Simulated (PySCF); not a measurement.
Isomers of C3H12AsGa, from PBE0-D3(BJ)/def2-SVP geometry optimisation, gas phase in PySCF 2.14.0. One conformer each, no zero-point energy, no frequencies.

**Question.** Which isomer lies lower at this level?
A. Ga(AsMe3)H3 (`[H][Ga]([H])([H])<-[As](C)(C)C`): A = 3129, B = 1048, C = 1048 MHz, dipole 5.61 D
B. `[CH3:1][CH2:2][CH2:3][AsH2+:4][GaH3-:5]` with C1–C2–C3–As4 180°, C2–C3–As4–Ga5 -178°: A = 5676, B = 629.6, C = 581.1 MHz, dipole 5.02 D

**Answer.** A. That is Ga(AsMe3)H3, `[H][Ga]([H])([H])<-[As](C)(C)C`, 11.0 kcal/mol below the other.

```csv
SMILES,mapped SMILES,E (Eh),relative (kcal/mol),relative (kJ/mol),dipole (D)
[H][Ga]([H])([H])<-[As](C)(C)C,–,-4280.98738,0.0,0.0,5.61
CCC[AsH2+][GaH3-],[CH3:1][CH2:2][CH2:3][AsH2+:4][GaH3-:5],-4280.96988,11.0,45.9,5.02
```

Cost: of two timed runs behind this (PBE0-D3(BJ)/def2-SVP geometry optimisation), the shorter took 1.9 min of wall time and the longer 5.9 min, on one thread of Intel Xeon at 2.5 GHz (where recorded). Some shared hosts.
